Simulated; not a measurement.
A set of 12 reactions (redistribution), with CCSD(T)/CBS values in kJ/mol:

```csv
reaction,ΔE
`[CH3][Nb]([NH2])(=[O])[F]` + `CCB(N)F` → `[NH2][Nb]([NH2])(=[O])[F]` + `CCB(C)F`,18.2
`C[S][Zr]([F])([S]C)[S]C` + `[Cl][InH][GeH3]` → `C[S][Zr]([Cl])([S]C)[S]C` + `[F][InH][GeH3]`,61.6
`C[B](F)[GeH2][Cl]` + `B[S][GeH3]` → `[Cl][GeH2][S][GeH3]` + `BB(C)F`,56.5
`N[SiH2][SiH](N)F` + `BB(C)OC` → `B[SiH2][SiH](N)F` + `COB(C)N`,-81.3
`CC1=[N+](C)[In-]([Cl])([Cl])[N]1C` + `[AlH2][SeH]` → `[Cl][In]([Cl])[SeH]` + `CC1=[N+](C)[AlH2-][N]1C`,-51.2
`F[Si]([SiH3])(Cl)Br` + `[Li][F]` → `F[Si](F)([SiH3])Cl` + `[Li][Br]`,-102.8
`C[O][Mg][S]C` + `C[S][AlH2]` → `C[S][Mg][S]C` + `C[O][AlH2]`,-17.7
`[SiH3][O][Cd][SH]` + `N[Si](F)([SiH3])Cl` → `[F][Cd][SH]` + `N[Si]([SiH3])(Cl)O[SiH3]`,10.3
`N[SiH2][SiH](N)F` + `BB(C)OC` → `B[SiH](F)[SiH2]N` + `COB(C)N`,-41.0
`N[SiH2][SiH](N)F` + `C=NC[SeH]` → `C=N[SiH](N)F` + `N[SiH2]C[SeH]`,-128.0
`N[SiH2][SiH](N)F` + `CC[SiH2]F` → `N[SiH2][SiH2]F` + `NCC[SiH2]F`,146.0
`[SiH3][O][Al]([Cl])[O][SiH3]` + `CN[SiH2]CN` → `[NH2][Al]([O][SiH3])[O][SiH3]` + `CN[SiH2]CCl`,42.2
```

Program: an electronic-structure code. Geometries: PBE0-D4/def2-TZVP. ΔE: electronic, gas phase. CCSD(T)/CBS adds triple-zeta CCSD(T) − MP2 to the extrapolated MP2 energy (def2 sets, frozen cores). This one scheme is used for every species. Functionals use def2-TZVPP. Elements past krypton have def2 core potentials. For Br, Cd, Ge, In, Li, Mg, Nb, Se, Zr outer-core shells are correlated without core-valence functions, which leaves a few kJ/mol of doubt a bond. Scalar relativity is left out up to krypton. One conformer a species, not always the lowest. Close contacts that the SMILES don't draw, and that count in the energies: H···Zr 2.50 Å in `C[S][Zr]([F])([S]C)[S]C`; H···Zr 2.66 Å in `C[S][Zr]([Cl])([S]C)[S]C`.

Problem. Give the mean, mean absolute and largest difference (level minus CCSD(T)/CBS, kJ/mol) for: PBE-D4, r2SCAN-D4, PBE0-D4, ωB97X-V, ωB97M-V, B2PLYP, PBE, r2SCAN, CCSD/def2-TZVPP, HF/def2-QZVPP, MP2/def2-QZVPP, HF/CBS(def2), MP2/CBS(def2), CCSD/CBS(def2). (Estimate.)

Solution. Computed: 
| level | mean | mean absolute | largest |
| --- | --- | --- | --- |
| PBE-D4 | 0.6 | 8.6 | 27.4 |
| r2SCAN-D4 | -2.0 | 5.1 | -17.9 |
| PBE0-D4 | -0.7 | 6.0 | -18.3 |
| ωB97X-V | -0.6 | 4.4 | -12.5 |
| ωB97M-V | -1.2 | 3.3 | -14.2 |
| B2PLYP | -1.1 | 3.1 | -14.8 |
| PBE | 0.7 | 8.7 | 28.7 |
| r2SCAN | -2.0 | 5.3 | -19.2 |
| CCSD/def2-TZVPP | -0.6 | 3.7 | -11.0 |
| HF/def2-QZVPP | -6.8 | 11.5 | -45.6 |
| MP2/def2-QZVPP | 0.4 | 2.9 | -8.3 |
| HF/CBS(def2) | -6.9 | 11.6 | -45.7 |
| MP2/CBS(def2) | 0.6 | 3.4 | -9.1 |
| CCSD/CBS(def2) | -0.6 | 1.9 | -4.9 |

The largest T1 diagnostic in the set is 0.022, for `[NH2][Nb]([NH2])(=[O])[F]` (customary mark 0.02).

CCSD(T)/CBS is a level of theory with its own doubt, and the functionals carry their triple-zeta basis error, so these figures describe this set and don't rank the functionals.

Wall-clock times of runs on species here (2 to 18 atoms): PBE-D4/def2-TZVPP single point (43 runs), 0.45 to 20 s each on 2 to 5 threads, plus one NVIDIA H100 GPU for 5 of the runs; r2SCAN-D4/def2-TZVPP single point (43 runs), 0.7 to 22 s each on 2 to 5 threads, plus one NVIDIA H100 GPU for 5 of the runs; wB97X-V/def2-TZVPP single point (43 runs), 1.1 to 21 s each on 2 to 5 threads, plus one NVIDIA H100 GPU for 5 of the runs; CCSD(T)/def2-QZVPP single point (5 runs), 1.7 to 43 s each on 2 threads, plus one NVIDIA H100 GPU for 3 of the runs; PBE0-D4/def2-TZVP relaxation (43 runs), 2 s to 4.6 min each on 2 to 5 threads, plus one NVIDIA H100 GPU for 6 of the runs; PBE0-D4/def2-TZVP vibrational analysis (32 runs), 3.4 s to 6.1 min each on 2 to 4 threads, plus one NVIDIA H100 GPU for one of the runs. They ran on various AMD EPYC, Arm Neoverse and Intel Xeon processors (where recorded). Some hosts and some GPUs were shared, and the program was a development build.
